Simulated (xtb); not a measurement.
xtb input:

```bash
xtb mol.xyz --gfnff --opt tight --chrg 0 --uhf 0
```
mol.xyz:
```
6

B      0.00046236     0.01056595     0.81325036
B     -0.00046236    -0.01056595    -0.81325036
H      1.01413362     0.01099510     1.44912932
H     -1.01248534     0.02667211     1.45007783
H      0.00700754     0.99439047    -1.46277208
H     -0.00865582    -1.03205767    -1.43643507
```

Task: What final total energy does it print?

Result: -0.52685 Eh (GFN-FF).
